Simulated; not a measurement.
Stepwise reaction of `[CH3][Ti-]1([OH])([OH])[O]C=CC=[O+]1` with hydrogen chloride, as a gas-phase model of exchange steps in deposition or etching. ΔE in kJ/mol.

Computed with an electronic-structure code on PBE0-D4/def2-TZVP structures; ΔE is electronic, products minus reactants. CBS: MP2 limit from def2 TZ/QZ plus the TZ coupled-cluster correction, frozen cores. This one scheme is used for every species. Functionals use def2-TZVPP. B3LYP here is the variant with VWN-RPA as its local correlation; programs differ in this. For Ti outer-core shells are correlated without core-valence functions, which leaves a few kJ/mol of doubt a bond. Scalar relativity is left out up to krypton. One conformer a species, not always the lowest.

| step | reaction | PBE-D4 | B3LYP-D4 | ωB97M-V | CCSD(T)/CBS |
| --- | --- | --- | --- | --- | --- |
| 2 | `[CH3][Ti-]1([OH])([Cl])[O]C=CC=[O+]1` + HCl → `[CH3][Ti-]1([Cl])([Cl])[O]C=CC=[O+]1` + H₂O | -26.5 | -24.7 | -21.4 | -29.3 |

**Question.** Give the row of step 1, `[CH3][Ti-]1([OH])([OH])[O]C=CC=[O+]1` + HCl → `[CH3][Ti-]1([OH])([Cl])[O]C=CC=[O+]1` + H₂O. (An estimate is asked.)

**Answer.** The calculation gave: 
```csv
step,reaction,PBE-D4,B3LYP-D4,ωB97M-V,CCSD(T)/CBS
1,`[CH3][Ti-]1([OH])([OH])[O]C=CC=[O+]1` + HCl → `[CH3][Ti-]1([OH])([Cl])[O]C=CC=[O+]1` + H₂O,-29.4,-30.0,-30.3,-37.3
```

**Question.** By hand: ΔE of the 2 steps together at CCSD(T)/CBS.

**Answer.** (-37.3) + (-29.3) = -66.6 kJ/mol, or -33.3 kJ/mol a step.

In ΔE each step is higher than the one before. All are downhill at CCSD(T)/CBS. PBE-D4 differs from CCSD(T)/CBS by 2.8 to 7.9 kJ/mol a step. Only this route is followed, and other bonds may react first. Isolated molecules leave out the surface, adducts and barriers. Largest T1 diagnostic: 0.023.

Wall times of runs on species here (2 to 17 atoms): PBE0-D4/def2-TZVPP single point (5 runs), 0.2 to 8 s each on 2 to 5 threads, plus one NVIDIA H100 GPU for 3 of the runs; PBE0-D4/def2-TZVP vibrational analysis (4 runs), 0.8 s to 5 min each on 2 to 5 threads, plus one NVIDIA H100 GPU for 2 of the runs. The processor was AMD EPYC 7R13 (where recorded). Some hosts and some GPUs were shared, so the times are rough. The program was a development build.
